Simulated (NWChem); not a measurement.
Species: C2H5CuS; SMILES of its parts C=C.[SH][Cu]

```xyz
9

Cu     0.0030    -0.0858     0.0000
S      0.0586     2.0509     0.0000
H     -1.3034     2.1586     0.0000
C      0.0171    -2.0000    -0.6960
C      0.0171    -2.0000     0.6960
H     -0.9176    -2.1338    -1.2668
H      0.9540    -2.1094    -1.2683
H      0.9540    -2.1094     1.2683
H     -0.9176    -2.1338     1.2668
```
Atoms are numbered in this order, from 1.

Results from NWChem. All runs use the structure optimised with PBE-D3(BJ)/def2-SVP. Not confirmed as a minimum by frequencies. B3LYP is NWChem's, with the RPA form of VWN correlation. Ions are spin-unrestricted doublets at the neutral geometry; other ion states weren't tried.

| level | vertical ionisation energy, ΔSCF (eV) | −ε(HOMO) (eV) | ΔSCF minus −ε(HOMO) (eV) |
|---|---|---|---|
| B3LYP/def2-SVP | 8.12 | 5.61 | 2.51 |
| PBE/def2-SVP | 8.20 | 4.94 | 3.26 |
| PBE0/def2-SVP | ___ | ___ | ___ |

### Question
Some entries are withheld; supply them.

### Answer

- PBE0/def2-SVP, vertical ionisation energy, ΔSCF (eV): 8.13
- PBE0/def2-SVP, −ε(HOMO) (eV): 5.88
- PBE0/def2-SVP, ΔSCF minus −ε(HOMO) (eV): 2.25
